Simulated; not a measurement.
Ta II, 72 electrons, occupied as [Xe] 4f14 5d3 6s0.5 5f0.5 (fractional occupations, a model configuration). Calculated with a radial shooting solver on a logarithmic mesh with Libxc functionals: scalar-relativistic Kohn-Sham, SCAN, spin-polarised, spherical densities, finite nucleus; open shells are filled with parallel spins first (spin-orbit coupling, left out, can overturn this in heavy ions); meta-GGA in the generalised Kohn-Sham scheme; Fermi nuclear charge, rms radius 5.3507 fm.

Local quantities along the radius. ELF = 1/(1 + alpha^2) is the electron localisation function; alpha = (tau - tau_W)/tau_unif compares the Pauli kinetic energy density with that of the uniform gas (summed over spins). tau is taken from the large components.

```
   r/bohr * ELF (the largest magnitude, 0.999, reaches the edge; | marks zero)
 0.001622 |                                                      *
 0.001918 |                                                      *
 0.002269 |                                                      *
 0.002706 |                                                      *
 0.003201 |                                                      *
 0.003787 |                                                      *
 0.004515 |                                                      *
 0.005341 |                                                      *
 0.006369 |                                                      *
 0.007534 |                                                     *
 0.008913 |                                                     *
  0.01063 |                                                    *
  0.01257 |                                                 *
  0.01487 |                                            *
  0.01773 |                                  *
  0.02098 |                        *
  0.02482 |                  *
  0.02959 |                  *
    0.035 |                       *
  0.04141 |                                *
  0.04938 |                                      *
  0.05841 |                                        *
   0.0691 |                                    *
  0.08239 |                          *
  0.09746 |                  *
   0.1153 |                    *
   0.1375 |                              *
   0.1626 |                                      *
   0.1939 |                                      *
   0.2294 |                           *
   0.2714 |              *
   0.3236 |                 *
   0.3828 |                               *
   0.4528 |                                      *
     0.54 |                                    *
   0.6387 |                            *
   0.7556 |                   *
    0.901 |                   *
    1.066 |                         *
    1.261 |                               *
    1.503 |                              *
    1.778 |                        *
    2.104 |                  *
    2.509 |               *
    2.968 |             *
     3.51 |         *
    4.186 |  *
    4.952 *
    5.905 *
    6.985 *
    8.262 *
    9.853 |*
    11.65 *
    13.79 *
    16.44 *
    19.45 *
    23.01 *
```

On this mesh the ELF has minima near r = 0.030, 0.097, 0.27, 0.90 bohr, which separate the shells, and maxima near 0.058 (0.74), 0.16 (0.71), 0.45 (0.71), 1.3 (0.58).

Self-consistent cycle (total energy in hartree, residual of the potential): 1: -15589.86887, 1e+01; 2: -15601.56149, 4e+00; 3: -15603.84698, 1e+00; 4: -15604.00552, 1e+00; 5: -15604.18148, 2e-01; 6: -15604.19084, 5e-02; 7: -15604.19199, 5e-03; 8: -15604.19230, 6e-04; 9: -15604.19227, 1e-04; 10: -15604.19227, 3e-05; 11: -15604.19227, 5e-06.

The run behind this took 0.28 s of wall time on one thread of Arm Neoverse V2. The host was shared with other jobs, which can slow a run.
